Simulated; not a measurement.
Input:
A basis named .json is the Basis Set Exchange file of that set.

Input:
```yaml
crystal:
  periodic: [false, false, false]
  atoms:
    - {symbol: I, position_ang: [-0.00000000, -0.00000000, -1.30342046]}
    - {symbol: I, position_ang: [0.00000000, 0.00000000, 1.30342046]}
basis:
  gaussian:
    orbitals: def2-QZVPPD.json
    fitting: {mean_field: def2-universal-jkfit, correlation: def2-QZVPPD-RIFIT.json}
magnetization: {spin_polarized: false}
correlation: {method: mp2, electrons: outside_noble_gas}
```

Q: What final total energy does it print?

A: -593.65527 Eh (RI-MP2/def2-QZVPPD). The basis has 182 functions.

This state (charge 0, singlet) is run at the relaxed geometry of the species with charge 1 and multiplicity 2.
